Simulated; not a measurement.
System: sum formula AlO₂BrH₂ (charge 0, singlet). SMILES: [OH][Al]([OH])[Br]

Atoms: O1, Al2, O3, Br4, H5, H6. Bonds: O1-Al2, O1-H5, Al2-O3, Al2-Br4, O3-H6.

Optimised bond lengths (Å) and angles (degrees) at several levels: HF/def2-TZVP with the program; SVWN5/def2-TZVP with the program; PBE/def2-TZVP with the program; B3LYP-D3(BJ)/def2-TZVP with the program; MP2/def2-TZVP with the program.

```json
[
 {"coordinate": "O1-Al2", "HF/def2-TZVP": "1.665", "SVWN5/def2-TZVP": "1.680", "PBE/def2-TZVP": "1.704", "B3LYP-D3(BJ)/def2-TZVP": "1.688", "MP2/def2-TZVP": "1.693"},
 {"coordinate": "O1-H5", "HF/def2-TZVP": "0.937", "SVWN5/def2-TZVP": "0.967", "PBE/def2-TZVP": "0.967", "B3LYP-D3(BJ)/def2-TZVP": "0.958", "MP2/def2-TZVP": "0.960"},
 {"coordinate": "Al2-O3", "HF/def2-TZVP": "1.665", "SVWN5/def2-TZVP": "1.680", "PBE/def2-TZVP": "1.704", "B3LYP-D3(BJ)/def2-TZVP": "1.688", "MP2/def2-TZVP": "1.693"},
 {"coordinate": "Al2-Br4", "HF/def2-TZVP": "2.243", "SVWN5/def2-TZVP": "2.218", "PBE/def2-TZVP": "2.247", "B3LYP-D3(BJ)/def2-TZVP": "2.241", "MP2/def2-TZVP": "2.240"},
 {"coordinate": "Al2-O1-H5", "HF/def2-TZVP": "130.3", "SVWN5/def2-TZVP": "125.2", "PBE/def2-TZVP": "122.4", "B3LYP-D3(BJ)/def2-TZVP": "125.5", "MP2/def2-TZVP": "124.6"},
 {"coordinate": "O1-Al2-O3", "HF/def2-TZVP": "124.5", "SVWN5/def2-TZVP": "126.5", "PBE/def2-TZVP": "126.2", "B3LYP-D3(BJ)/def2-TZVP": "125.6", "MP2/def2-TZVP": "126.1"},
 {"coordinate": "O1-Al2-Br4", "HF/def2-TZVP": "117.8", "SVWN5/def2-TZVP": "116.8", "PBE/def2-TZVP": "116.9", "B3LYP-D3(BJ)/def2-TZVP": "117.2", "MP2/def2-TZVP": "116.9"}
]
```
